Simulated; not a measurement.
All-electron atom: the rutherfordium ion Rf+ in [Rn] 5f14 6d1 7s2. All-electron calculation, Dirac Kohn-Sham, LDA (Slater exchange, Perdew-Wang correlation), spin-unpolarised, spherical densities, finite nucleus; open shells fill j = l - 1/2 first; Fermi nuclear charge, rms radius 5.95 fm (estimated from 0.836 A^(1/3) + 0.57 fm). Program: a radial shooting solver on a logarithmic mesh with Libxc functionals.

Normalised radial functions P(r) = r R(r) (large component), r in bohr:

```
   r/bohr * 7s1/2 (the largest magnitude, 0.667, reaches the edge; | marks zero)
 0.000919                             |*
 0.001078                             |*
 0.001266                             | *
 0.001485                             | *
 0.001757                             | *
 0.002062                             | *
 0.002419                             | *
 0.002839                             | *
 0.003332                             | *
  0.00391                             | *
 0.004588                             | *
 0.005384                             | *
 0.006319                             | *
 0.007415                             | *
 0.008701                             |*
  0.01021                             |*
  0.01198                             *
  0.01406                            *|
   0.0165                            *|
  0.01937                           * |
  0.02291                          *  |
  0.02688                          *  |
  0.03155                          *  |
  0.03702                          *  |
  0.04344                           * |
  0.05098                             *
  0.05983                             | *
  0.07021                             |  *
  0.08239                             |   *
  0.09669                             |   *
   0.1135                             |  *
   0.1332                             *
   0.1563                          *  |
   0.1834                       *     |
   0.2152                       *     |
   0.2525                         *   |
   0.2987                             |*
   0.3505                             |     *
   0.4114                             |       *
   0.4827                             |      *
   0.5665                             | *
   0.6648                        *    |
   0.7801                  *          |
   0.9155                *            |
    1.074                  *          |
    1.261                         *   |
     1.48                             |    *
    1.736                             |              *
    2.038                             |                     *
    2.391                             |                         *
    2.806                             |                          *
    3.293                             |                       *
    3.895                             |                  *
    4.571                             |            *
    5.364                             |       *
    6.295                             |   *
    7.387                             | *
    8.669                             |*
    10.17                             *
    11.94                             *
```

7s1/2: eigenvalue -12.641 eV, 6 radial nodes at r = 0.0121, 0.0516, 0.133, 0.289, 0.598, 1.36 bohr, <r> = 3.02 bohr, 90 % of the charge inside 4.37 bohr.

Time and hardware: the run behind this took 0.3 s of wall time on one thread (processor not recorded).
